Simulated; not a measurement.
`C=CB(C)N` + HBr → `CB(N)Br` + ethylene  (ligand exchange at a B–C bond)

Gas-phase electronic energies from the program, PBE0-D4/def2-TZVP geometries. CCSD(T)/CBS is the MP2 limit (def2-TZVPP, def2-QZVPP) plus CCSD(T) − MP2 in def2-TZVPP, frozen cores. This one scheme is used for every species. DFT in def2-TZVPP. HSE06 is defined as in plane-wave codes. For Br outer-core shells are correlated without core-valence functions, which leaves a few kJ/mol of doubt a bond. Scalar relativity is left out up to krypton. One conformer a species, not always the lowest.

`C=CB(C)N`:

Cartesian coordinates in Å:
```
C -0.685 0.541 1.876
C 0.323 0.666 1.015
B 0.354 -0.001 -0.399
C -0.826 -0.901 -0.931
N 1.479 0.223 -1.199
H -0.684 1.015 2.854
H -1.565 -0.049 1.634
H 1.171 1.276 1.333
H -0.657 -1.282 -1.942
H -1.770 -0.348 -0.939
H -0.985 -1.764 -0.277
H 1.586 -0.165 -2.120
H 2.258 0.789 -0.906
```

HBr:

Cartesian coordinates in Å:
```
Br 0.030 0.678 -0.208
H -0.030 -0.678 0.208
```

`CB(N)Br`:

```xyz
9

C     0.823    0.500    0.720
B    -0.213   -0.436    0.021
N    -0.924   -0.102   -1.121
Br   -0.555   -2.202    0.782
H     0.526    0.695    1.754
H     0.940    1.461    0.211
H     1.803    0.017    0.771
H    -1.588   -0.719   -1.557
H    -0.812    0.785   -1.580
```

`C=C`:

Z-matrix (Å, degrees):
```
C
C 1 1.323
H 1 1.085 2 121.7
H 1 1.085 2 121.7 3 -180.0
H 2 1.085 1 121.7 3 -0.0
H 2 1.085 1 121.7 3 -180.0
```

```json
{"level": "revPBE-D4", "ΔE (kJ/mol)": "-66.4", "difference from CCSD(T)/CBS": "6.3"}
{"level": "BLYP-D4", "ΔE (kJ/mol)": "-66.4", "difference from CCSD(T)/CBS": "6.3"}
{"level": "PBE0-D4", "ΔE (kJ/mol)": "-70.7", "difference from CCSD(T)/CBS": "2.0"}
{"level": "CAM-B3LYP-D4", "ΔE (kJ/mol)": "-68.6", "difference from CCSD(T)/CBS": "4.1"}
{"level": "r2SCAN", "ΔE (kJ/mol)": "-72.5", "difference from CCSD(T)/CBS": "0.2"}
{"level": "HSE06", "ΔE (kJ/mol)": "-72.4", "difference from CCSD(T)/CBS": "0.3"}
{"level": "RPA@PBE/def2-TZVPP", "ΔE (kJ/mol)": "-67.9", "difference from CCSD(T)/CBS": "4.8"}
{"level": "MP2/def2-SVP", "ΔE (kJ/mol)": "-73.8", "difference from CCSD(T)/CBS": "-1.1"}
{"level": "MP2/def2-QZVPP", "ΔE (kJ/mol)": "-76.0", "difference from CCSD(T)/CBS": "-3.3"}
{"level": "SCS-MP2/def2-QZVPP", "ΔE (kJ/mol)": "-74.8", "difference from CCSD(T)/CBS": "-2.1"}
{"level": "CCSD(T)/CBS", "ΔE (kJ/mol)": "-72.7", "difference from CCSD(T)/CBS": "0"}
```

Largest T1 diagnostic among the species: 0.012.

Leaving LDA and LC-ωPBE aside and taking each functional with its dispersion term where it has one, the values, not all of them listed here, spread over 8.3 kJ/mol, from PBE-QIDH to revPBE-D4. LDA lies +6.7 kJ/mol from PBE without D4. From BLYP to BHLYP (50 % exact exchange), in def2-TZVPP and without D4, ΔE moves by −3.6 kJ/mol.

CCSD(T)/CBS has its own doubt, a few kJ/mol and more with outer-core shells, so smaller differences from it don't rank the levels.

Wall times of runs on species here (2 to 13 atoms): revPBE-D4/def2-TZVPP single point (4 runs), 0.45 to 2.2 s each on 2 to 4 threads; PBE0-D4/def2-TZVPP single point (4 runs), 0.5 to 2.7 s each on 2 to 4 threads; CAM-B3LYP-D4/def2-TZVPP single point (4 runs), 0.53 to 3.1 s each on 2 to 4 threads; CCSD(T)/def2-SVP single point (4 runs), 0.35 to 6 s each on 2 to 4 threads; MP2/def2-QZVPP single point (2 runs), 12 to 26 s each on 4 threads; PBE0-D4/def2-TZVP vibrational analysis (4 runs), 3.5 s to 2.8 min each on 2 to 4 threads. They ran on various AMD EPYC and Arm Neoverse processors. The hosts were shared, and the program was a development build.
